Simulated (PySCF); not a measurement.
Compound: C₆H₉FOSi.
Cartesian coordinates in Å at the PBE0-D3(BJ)/def2-SVP level; atoms count from 1:
```
atom  x, y, z in Å
C1    -2.1006    1.2730   -0.0534
Si2   -1.1055   -0.1982    0.5549
C3    -1.5706   -1.7827   -0.3328
C4     0.7170    0.1135    0.2576
O5     1.3215    1.1966    0.8363
C6     2.6117    1.2221    0.4756
C7     2.9120    0.1727   -0.3433
C8     1.6835   -0.5302   -0.4727
F9     1.5070   -1.6299   -1.1880
H10   -3.1706    1.1439    0.1739
H11   -1.9898    1.3964   -1.1418
H12   -1.7580    2.1997    0.4323
H13   -1.3153   -0.3463    2.0307
H14   -2.6430   -1.9950   -0.2016
H15   -1.3636   -1.7035   -1.4108
H16   -1.0003   -2.6384    0.0582
H17    3.2092    2.0406    0.8705
H18    3.8690   -0.0733   -0.7958
```

Linear response at B3LYP/def2-SVPD (PySCF, frozen core in the response, non-relativistic).

Static isotropic polarisability: 100.51 au (14.89 Å³), principal values 76.8, 100.7, 124.1 au.

What is the polarisability at 1064 nm and at the sodium D line?

101.60 au at 1064 nm (+1.1 %), 104.24 au at 589.3 nm (+3.7 %). The rise at 589.3 nm is 3.44 times that at 1064 nm; a pure ω² law gives 3.26. The lowest singlet lies at 218 nm, shorter than both wavelengths.

What is the isotropic C6 coefficient between two such molecules, C6 = (3/π)∫α(iω)² dω?

3915 au (Eh·bohr⁶) by a ten-point quadrature over imaginary frequencies, which is 2340 eV·Å⁶ or 226 J·nm⁶/mol.

Which effective excitation energy ω̄ makes London's formula C6 = (3/4)α²ω̄ exact here?

ω̄ = 4·C6/(3α²) = 0.517 Eh = 14.1 eV. A one-pole form α(ω) = α/(1 − ω²/ω̄²) fitted to the 1064 nm value gives 11.3 eV. London's choice of the ionisation energy (8.59 eV, ΔSCF at the same level) gives C6 = 2390 au, 39 % too low.

What n − 1 at the D line would an ideal gas of it have at 273.15 K and 1 atm (2.6868 × 10¹⁹ cm⁻³), by n − 1 = 2π·N·α′?

26.08 × 10⁻⁴, a formal value whether or not that pressure can be reached.

How many electrons N does the Slater–Kirkwood formula C6 = (3/4)·√N·α^(3/2) need to give this C6?

N = (4·C6/3)²/α³ = 26.8; the species has 76 electrons in all.

What three-body coefficient follows from the one-pole estimate C9 = (3/4)·α·C6?

295000 au. This is an estimate from the two numbers above, not a computed integral.

What molar refraction at the D line follows from R = (4π/3)·N_A·α′, with α′ the polarisability volume?

α′ = 15.45 Å³ gives R = 38.97 cm³/mol, for isolated, non-vibrating species.

On one thread, Arm Neoverse N1 (aarch64), no GPU, shared host with 64 logical CPUs at a one-minute load of 60, this took 4.6 min (with the writing of density and orbital grids) and 1.1 GiB of memory at its peak. This is the whole response run at B3LYP/def2-SVPD, SCF included.

One conformer stands for the species.
